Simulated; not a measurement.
Program: an electronic-structure code. Geometries: PBE0-D4/def2-TZVP. ΔE: electronic, gas phase. CCSD(T)/CBS is the MP2 limit (def2-TZVPP, def2-QZVPP) plus CCSD(T) − MP2 in def2-TZVPP, frozen cores. This one scheme is used for every species. Functionals use def2-TZVPP. Elements past krypton have def2 core potentials. For Te outer-core shells are correlated without core-valence functions, which leaves a few kJ/mol of doubt a bond. Each species was taken in one conformer, which may not be the lowest.

Reaction (formal exchange of groups at a Te–Si bond): `F[SiH2][TeH]` + `O=CO` → `O=C(O)[TeH]` + `F[SiH3]`

CCSD(T)/CBS gives +83.8 kJ/mol.

Q: Another level gave +88.9 kJ/mol. Which?
A. PBE-QIDH/def2-TZVPP
B. ωB97M-V/def2-TZVPP
C. BLYP/def2-TZVPP
D. CAM-B3LYP-D4/def2-TZVPP

A: A. PBE-QIDH 88.9, CAM-B3LYP-D4 80.0, ωB97M-V 84.4, BLYP 70.6 kJ/mol.

Largest T1 diagnostic among the species: 0.016.

From BLYP to BHLYP (50 % exact exchange), in def2-TZVPP and without D4, ΔE moves by +14.9 kJ/mol. In def2-TZVPP, CCSD(T) changes the Hartree–Fock value by −12.4 kJ/mol (the triples alone add −3.5 kJ/mol) and MP2 changes it by −11.1 kJ/mol. Leaving LDA and LC-ωPBE aside and taking each functional with its dispersion term where it has one, the values, not all of them listed here, spread over 19.8 kJ/mol, from BLYP-D4 to PBE-QIDH.

CCSD(T)/CBS has its own doubt, a few kJ/mol and more with outer-core shells, so smaller differences from it don't rank the levels.

Wall times of runs on species here (5 to 6 atoms): BLYP-D4/def2-TZVPP single point (4 runs), 0.55 to 1.5 s each; B3LYP-D4/def2-TZVPP single point (4 runs), 0.85 to 2.7 s each; MP2/def2-QZVPP single point (2 runs), 9 to 13 s each; CCSD(T)/def2-QZVPP single point (2 runs), 13 s to 8 min each. They ran on 2 threads of various AMD EPYC, Arm Neoverse and Intel Xeon processors (where recorded). Some hosts were shared, and the program was a development build.
